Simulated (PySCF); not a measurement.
NQR parameters of In(AsH3)Me3 (SMILES [CH3][In]([CH3])([CH3])<-[AsH3])

Geometry:
| atom | x (Å) | y (Å) | z (Å) |
| --- | --- | --- | --- |
| In1 | -0.013 | -0.004 | -0.695 |
| As2 | 0.019 | -0.017 | 2.307 |
| H3 | 0.751 | 1.092 | 3.038 |
| H4 | 0.638 | -1.145 | 3.109 |
| H5 | -1.243 | 0.074 | 3.143 |
| C6 | 2.165 | 0.013 | -0.850 |
| H7 | 2.459 | -0.086 | -1.908 |
| H8 | 2.613 | -0.831 | -0.303 |
| H9 | 2.594 | 0.951 | -0.468 |
| C10 | -1.113 | 1.877 | -0.823 |
| H11 | -1.146 | 2.212 | -1.872 |
| H12 | -0.625 | 2.671 | -0.237 |
| H13 | -2.150 | 1.765 | -0.473 |
| C14 | -1.096 | -1.886 | -0.911 |
| H15 | -2.042 | -1.869 | -0.349 |
| H16 | -0.496 | -2.743 | -0.569 |
| H17 | -1.343 | -2.048 | -1.973 |

Calculated values (PySCF 2.14.0): field gradients with picture change, PBE0/pcSseg-1 (x2c-TZVPall-2c with s functions decontracted on As, x2c-TZVPall-2c with s functions decontracted on In), 2c X2C, spin–orbit coupling included (SNSO), isolated molecule, Gaussian nuclear model, PBE0-D3(BJ)/def2-SVP geometry.

Quadrupole moments (barn): 115In 0.77, 75As 0.314.

Problem. Give Vzz, the asymmetry η and eQq/h.

Solution. 
```json
{"nucleus": "115In", "atoms": "In1", "Vzz (au)": "5.882", "η": "0.00", "eQq/h (MHz)": "1064.2"}
{"nucleus": "75As", "atoms": "As2", "Vzz (au)": "-2.196", "η": "0.00", "eQq/h (MHz)": "-162.0"}
```

Problem. Where would the pure NQR of 75As at As2 lie?

Solution. I = 3/2: ν = ½|eQq/h|(1 + η²/3)^½ = 81 MHz, an estimate for the free molecule; solids mostly lie some per cent lower.

Problem. What do the heavy atoms' gradients become without picture change?

Solution. 
```tsv
atoms	with picture change	without
In1	5.882	6.438
As2	-2.196	-2.261
```

Vzz in au. Without picture change the untransformed operator acts on decoupled orbitals, whose amplitude near the nucleus is too large.

The PySCF run behind this (17 atoms in its input) took 11 min of wall time on one thread of Arm Neoverse N1, with a peak memory of 2 GiB. The host was shared with other jobs.
